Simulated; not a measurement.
Trial structure: C2H6GaN (intended: SMILES C=[C](N)[GaH2]), positions of C1 and N3 exchanged.

```xyz
10

C     -1.4255    -0.7757     0.0221
C     -0.2848     0.0363     0.0117
N     -0.2402     1.3392     0.0961
Ga     1.5692    -0.9401    -0.1584
H      0.6514     1.9438     0.0860
H     -1.1773     1.8668     0.1844
H     -1.7403    -1.2835     0.8861
H     -2.0190    -0.9165    -0.8278
H      2.3144    -0.3148    -1.4613
H      2.3522    -0.9555     1.1611
```
Charge 0, spin multiplicity 1.

Problem. What does the optimisation end at, by PBE/def2-TZVP, restricted as run?

Solution. After 19 energy evaluations the energy has fallen by 271.6 kJ/mol and it is the intended molecule with like atoms exchanged. The end point (C1): minimum.

Final geometry:
```xyz
10

C     -1.2388    -0.6925     0.3720
C     -0.2277     0.1066    -0.0538
N     -0.4212     1.3927    -0.5398
Ga     1.5840    -0.6683    -0.0279
H      0.3692     2.0268    -0.5136
H     -1.3098     1.8451    -0.3305
H     -1.0452    -1.7193     0.6784
H     -2.2811    -0.3529     0.4134
H      2.8306     0.2395    -0.3899
H      1.7401    -2.1777     0.3917
```

The multiplicity was held at 1; other spin states were not compared, and one may lie lower. Bonds are judged by distance (1.2 times the sum of covalent radii, 1.32 for bridging hydrogen, 1.5 where pieces are held stiffly; atoms across a flat four-ring of two O, N, S or halogen bridges, and doubly bridged s-block atoms, are not joined).
